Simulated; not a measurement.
Reaction (redistribution): `S[SiH](S)Cl` + `C[O][Ge]([OH])([Cl])[Cl]` → `O[SiH](S)Cl` + `C[O][Ge]([SH])([Cl])[Cl]`

Calculated with an electronic-structure code (gas phase, PBE0-D4/def2-TZVP geometries, no zero-point term in ΔE). CCSD(T)/CBS is the MP2 limit (def2-TZVPP, def2-QZVPP) plus CCSD(T) − MP2 in def2-TZVPP, frozen cores. Functionals use def2-TZVPP. B3LYP here is the variant with VWN-RPA as its local correlation; programs differ in this. For Ge outer-core shells are correlated without core-valence functions, which leaves a few kJ/mol of doubt a bond. Scalar relativity is left out up to krypton. Each species was taken in one conformer, which may not be the lowest.

```json
{"level": "PBE-D4", "ΔE (kJ/mol)": "-54.7", "difference from CCSD(T)/CBS": "2.3"}
{"level": "r2SCAN-D4", "ΔE (kJ/mol)": "-57.4", "difference from CCSD(T)/CBS": "-0.4"}
{"level": "PBE0-D4", "ΔE (kJ/mol)": "-55.6", "difference from CCSD(T)/CBS": "1.4"}
{"level": "PBE", "ΔE (kJ/mol)": "-54.4", "difference from CCSD(T)/CBS": "2.6"}
{"level": "PBE0", "ΔE (kJ/mol)": "-55.2", "difference from CCSD(T)/CBS": "1.8"}
{"level": "B3LYP", "ΔE (kJ/mol)": "-59.8", "difference from CCSD(T)/CBS": "-2.8"}
{"level": "HF/def2-TZVPP", "ΔE (kJ/mol)": "-59.0", "difference from CCSD(T)/CBS": "-2.0"}
{"level": "MP2/def2-TZVPP", "ΔE (kJ/mol)": "-57.1", "difference from CCSD(T)/CBS": "-0.1"}
{"level": "SCS-MP2/def2-TZVPP", "ΔE (kJ/mol)": "-56.6", "difference from CCSD(T)/CBS": "0.4"}
{"level": "CCSD/def2-TZVPP", "ΔE (kJ/mol)": "-56.8", "difference from CCSD(T)/CBS": "0.2"}
{"level": "CCSD(T)/def2-TZVPP", "ΔE (kJ/mol)": "-56.3", "difference from CCSD(T)/CBS": "0.7"}
{"level": "HF/def2-QZVPP", "ΔE (kJ/mol)": "-58.9", "difference from CCSD(T)/CBS": "-1.9"}
{"level": "MP2/def2-QZVPP", "ΔE (kJ/mol)": "-57.4", "difference from CCSD(T)/CBS": "-0.4"}
{"level": "SCS-MP2/def2-QZVPP", "ΔE (kJ/mol)": "-56.7", "difference from CCSD(T)/CBS": "0.3"}
{"level": "MP2/CBS(def2)", "ΔE (kJ/mol)": "-57.7", "difference from CCSD(T)/CBS": "-0.7"}
{"level": "CCSD/CBS(def2)", "ΔE (kJ/mol)": "-57.4", "difference from CCSD(T)/CBS": "-0.4"}
{"level": "CCSD(T)/CBS", "ΔE (kJ/mol)": "-57.0", "difference from CCSD(T)/CBS": "0"}
```

Largest T1 diagnostic among the species: 0.011.

CCSD(T)/CBS has its own doubt, a few kJ/mol and more with outer-core shells, so smaller differences from it don't rank the levels.

Wall times of runs on species here (7 to 10 atoms): PBE-D4/def2-TZVPP single point (4 runs), 3.1 to 9 s each on 2 threads, plus one NVIDIA H100 GPU for one of the runs; r2SCAN-D4/def2-TZVPP single point (4 runs), 6.5 to 17 s each on 2 threads, plus one NVIDIA H100 GPU for one of the runs; PBE0-D4/def2-TZVP relaxation (4 runs), 30 to 84 s each on 2 threads, plus one NVIDIA H100 GPU for 2 of the runs; PBE0-D4/def2-TZVP vibrational analysis (2 runs), 1.8 to 2.6 min each on 2 threads. They ran on AMD EPYC 7R13 or Arm Neoverse V1 (where recorded). Some hosts and some GPUs were shared, and the program was a development build.
